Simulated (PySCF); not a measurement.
Cost against size for one kind of job: GIAO PBE0/pcSseg-1 NMR shielding, non-relativistic, gas phase in PySCF; work: shieldings, ring-centre shieldings, charges and field gradients. Hardware: one thread, Arm Neoverse V1 (aarch64) (shared host). Times come from a shared host and carry two figures at best.

```json
{"species (SMILES)": "FC[C@@H]1CC[SiH2]1", "atoms": "15", "electrons": "56", "basis functions": "154", "SCF cycles": "13", "wall time": "16 s"}
{"species (SMILES)": "[SiH3]c1ccpcc1", "atoms": "14", "electrons": "66", "basis functions": "168", "SCF cycles": "14", "wall time": "21 s"}
{"species (SMILES)": "CC1=CC=C[P@H]1=S", "atoms": "14", "electrons": "68", "basis functions": "168", "SCF cycles": "14", "wall time": "?"}
{"species (SMILES)": "CN(C)c1cnccp1", "atoms": "18", "electrons": "74", "basis functions": "205", "SCF cycles": "14", "wall time": "34 s"}
{"species (SMILES)": "COC[PH+]1CCOCC1", "atoms": "23", "electrons": "80", "basis functions": "230", "SCF cycles": "14", "wall time": "50 s"}
{"species (SMILES)": "[SiH3]N/N=C/C1CCCC1", "atoms": "23", "electrons": "78", "basis functions": "230", "SCF cycles": "14", "wall time": "55 s"}
{"species (SMILES)": "C=C[C@@H]1CC[C@H](C(=O)Br)C1", "atoms": "21", "electrons": "102", "basis functions": "249", "SCF cycles": "13", "wall time": "?"}
```

Estimate the withheld figures.

`CC1=CC=C[P@H]1=S`: 26 s; `C=C[C@@H]1CC[C@H](C(=O)Br)C1`: 69 s.

Which species took longest, and how many times the shortest run?

`C=C[C@@H]1CC[C@H](C(=O)Br)C1`, at 69 s: about 4.3 times the shortest (16 s).
